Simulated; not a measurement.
Computed with an electronic-structure code on PBE0-D4/def2-TZVP structures; ΔE is electronic, products minus reactants. CCSD(T)/CBS is the MP2 limit (def2-TZVPP, def2-QZVPP) plus CCSD(T) − MP2 in def2-TZVPP, frozen cores. This one scheme is used for every species. Functionals use def2-TZVPP. Each species was taken in one conformer, which may not be the lowest.

`C[O][Al]([CH3])[F]` + H–F → `C[O][Al]([F])[F]` + CH₄  (ligand exchange at the Al–C bond)

`C[O][Al]([CH3])[F]`:

Cartesian coordinates in Å:
```
C 0.695 -0.926 1.941
O 0.021 -0.207 0.949
Al 0.169 0.010 -0.708
C -1.045 1.146 -1.687
F 1.394 -0.782 -1.487
H 1.078 -0.242 2.705
H 0.009 -1.625 2.430
H 1.540 -1.500 1.542
H -0.506 1.964 -2.173
H -1.551 0.586 -2.479
H -1.805 1.577 -1.033
```

H–F:

```xyz
2

F     0.390    0.237    0.060
H    -0.390   -0.237   -0.060
```

`C[O][Al]([F])[F]`:

Z-matrix (Å, degrees):
```
C
O 1 1.401
H 1 1.094 2 109.7
H 1 1.095 2 112.5 3 -120.7
H 1 1.094 2 109.7 3 118.7
Al 2 1.661 1 136.9 3 120.7
F 6 1.639 2 122.1 1 -0.0
F 6 1.634 2 119.6 1 180.0
```

CH₄:

```xyz
5

C     0.000    0.000    0.000
H     1.075    0.146    0.098
H    -0.202   -0.645   -0.854
H    -0.486    0.964   -0.150
H    -0.388   -0.465    0.906
```

```csv
level,ΔE (kcal/mol)
revPBE-D4,-38.5
HF/def2-SVP,-45.6
```

Q: What does CCSD(T)/CBS give? (Estimate.)

A: the program gave: -41.2 kcal/mol. The listed levels differ from it by 2.7, -4.4 kcal/mol.

Largest T1 diagnostic among the species: 0.012.

At CCSD(T), def2-SVP lies −2.3 kcal/mol from the extrapolated value and def2-TZVPP −0.2 kcal/mol. Leaving LDA and LC-ωPBE aside and taking each functional with its dispersion term where it has one, the values, not all of them listed here, spread over 4.8 kcal/mol, from BHLYP-D4 to PBE-D4. LDA lies +1.8 kcal/mol from PBE without D4. The D4 term adds +0.9 kcal/mol with B3LYP and +0.5 kcal/mol with PBE0; it sums over pairs of atoms, weighted by their polarisabilities, and B3LYP, whose exchange is more repulsive, gets the larger term.

B3LYP here is the variant with VWN-RPA as its local correlation; programs differ in this.

CCSD(T)/CBS has its own doubt, a few kJ/mol and more with outer-core shells, so smaller differences from it don't rank the levels.

Wall times of runs on species here (2 to 11 atoms): revPBE-D4/def2-TZVPP single point (4 runs), 0.15 to 1.8 s each on 2 to 4 threads; PBE0-D4/def2-TZVPP single point (4 runs), 0.15 to 2.6 s each on 2 to 4 threads; LC-wPBE/def2-TZVPP single point, 1.8 s on 4 threads; CCSD(T)/def2-QZVPP single point (2 runs), 0.75 to 4.8 s each on 2 threads; PBE0-D4/def2-TZVP relaxation (4 runs), 0.76 to 46 s each on 2 to 4 threads; PBE0-D4/def2-TZVP vibrational analysis (4 runs), 1.2 s to 1.7 min each on 2 to 4 threads. The processor was Arm Neoverse V2 (where recorded). Some hosts were shared, so the times are rough. The program was a development build.
